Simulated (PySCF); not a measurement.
Compound: C8H7 (doublet state).
Structure used (GFN2-xTB), in Å, numbered top down from 1:
```xyz
15
C8H7 angstrom
C     -2.5522    0.5168   -1.8321
C     -1.8622    0.0890   -0.9303
C     -1.0726   -0.3648    0.0850
C     -1.0411   -1.4779    0.9568
C      0.1212   -1.0910    1.5624
C      0.2418    0.1542    0.6945
C      1.3930    0.1757   -0.2474
C      2.1647    1.2278   -0.4561
H     -3.1525    0.8713   -2.6153
H     -1.7057   -2.3139    1.0829
H      0.7587   -1.4950    2.3230
H      0.1470    1.1029    1.2269
H      1.5657   -0.7498   -0.7820
H      2.0063    2.1583    0.0645
H      2.9835    1.2044   -1.1548
```

The hyperfine couplings belong to this conformer and change with its torsions.

The species is `C([C]1[C@@H](C=C1)C=C)#C` [radical].

Theory: PySCF 2.14.0, UKS B3LYP, pcH-1 on C H, non-relativistic, mean-field spin-orbit, GIAO. Isolated species at its GFN2-xTB geometry (one conformer only). The geometry wasn't refined by DFT: couplings that depend on bond lengths, twists or pyramidal angles can differ widely from those at the functional's own minimum. No stability test was run, so a lower SCF solution isn't excluded. ⟨S²⟩ is 0.783 where a pure state has 0.75.

Q: What is the g tensor, term by term?

A: 
```csv
Δg (ppm),1,2,3
relativistic mass correction,-144,-144,-144
gauge correction,-3,23,32
orbital Zeeman/spin–orbit,-17,603,697
total,-164,482,585
```

So g = 2.00216, 2.00280, 2.00290 and g_iso = 2.00262; the tensor is close to axial: the two nearest values differ by 14 % of g3 − g1. Axes: g3 points within 9° of the C2–C3 bond.

Q: What are the electron Larmor frequencies g μB B/h along the three axes at 350 mT?

A: 9.8079, 9.8111, 9.8116 GHz for g1, g2 and g3, a range of 3.7 MHz.

Q: What effective moment and Curie constant follow for a powder?

A: With the mean of g² = 4.0105 and S(S+1) = 0.75: μ_eff = √(⟨g²⟩S(S+1)) = 1.734 μB and χT = 0.12505·⟨g²⟩·S(S+1) = 0.376 cm³ K/mol (cgs; spin-Hamiltonian part alone).

Q: How much does each term add to the isotropic shift?

A: The orbital-Zeeman/spin–orbit term 428, the mass correction -144 and the gauge correction 17 ppm, for a total of 301 ppm. The orbital-Zeeman/spin–orbit term is the largest in size. The mass correction is the same along every axis, so the anisotropy comes from the other two: their spans along these axes are 35 (gauge) and 714 ppm (orbital Zeeman/spin–orbit).

Q: In a frozen sample, at which fields do the three g values resonate at 9.5, 34, 94 and 263 GHz (hyperfine left aside), and which band first spreads them over more than twice a line width of 0.3 mT?

A: 
```
band    GHz  B(g3) mT  B(g2) mT  B(g1) mT  spread mT
   X    9.5    338.88    338.90    339.01       0.13
   Q   34.0   1212.85   1212.91   1213.30       0.45
   W   94.0   3353.17   3353.35   3354.43       1.25
   J  263.0   9381.75   9382.23   9385.26       3.51
```

The spread grows in proportion to the frequency. W band is the first where it exceeds 0.6 mT.

The largest Mulliken spin populations are on C3 (+0.56), C5 (+0.51), C1 (+0.42) and C4 (-0.22). Three atoms exceed +0.15. The angles at C3 add up to 359.9°, so it is planar.

The HOMO–LUMO gaps are 5.01 eV among the α and 4.55 eV among the β orbitals.

Cost: the PySCF run behind this (15 atoms in its input) needed 63 s (wall time) on one thread of Arm Neoverse V1, with a peak memory of 0.97 GiB. The host was shared with other jobs.
